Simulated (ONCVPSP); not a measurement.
**Plane-wave convergence, ONCV potential for Md**

Md (Z = 101), optimised norm-conserving Vanderbilt (ONCV), made with ONCVPSP 4.0.1 (PBE, scalar-relativistic). Core [Xe] 4f14 5d10, reference 5f13 6s2 6p6 6d0.5 7s1.5. Waves: 6s+7s: rc 1.85 bohr, ncon 4, nbas 8, qcut 6.6 1/bohr, 3 projectors, debl 2.9 Ha; 6p: rc 1.80 bohr, ncon 3, nbas 6, qcut 4.9 1/bohr, 2 projectors, debl 0.4 Ha; 6d: rc 3.50 bohr, ncon 4, nbas 8, qcut 4.3 1/bohr, 2 projectors, debl 0.9 Ha; 5f: rc 1.15 bohr, ncon 4, nbas 9, qcut 12.7 1/bohr, 2 projectors, debl 3.8 Ha. Local part: polynomial inside 1.15 bohr (lpopt 5, dvloc0 3 Ha). Core correction: Teter function, fcfact 3.75, rcfact 1.35.

In the p channel the program set the typed energies aside and used -0.934, 0.250 Ha.

Problem. For each optimised wave give the share of its norm inside rc, the residual kinetic energy above qcut (Ha) and the cutoffs (Ha) for errors of 10, 1, 0.1 and 0.01 mHa per electron.

Solution.

```csv
wave,norm inside rc,residual KE,10 mHa,1 mHa,0.1 mHa,0.01 mHa
6s,0.930,7.0e-06,12.9,16.3,19.0,21.8
7s,0.042,3.7e-06,9.7,14.6,18.0,20.6
s projector 3,0.093,5.9e-05,13.9,18.1,21.2,31.2
6p,0.700,8.7e-04,5.1,11.7,35.8,74.6
p projector 2,0.087,4.5e-04,4.4,10.3,20.1,38.3
6d,0.430,2.1e-07,3.6,5.3,6.6,7.7
d projector 2,0.233,2.6e-06,4.8,6.4,7.6,8.9
5f,0.646,1.0e-04,61.7,71.7,82.4,246.8
f projector 2,0.058,9.7e-05,58.2,70.6,81.2,150.4
```

The occupied waves need 72 Ha and 82 Ha for 1 and 0.1 mHa. Note: no bound ghost flagged; GHOST(+) flagged for s at 2.94 eV, d at 28.7 eV, p at 87.9 eV. 2 of 4 tests not solved or not reliable.

The ONCVPSP run behind this took 8.9 s (wall time) on one thread (processor not recorded).
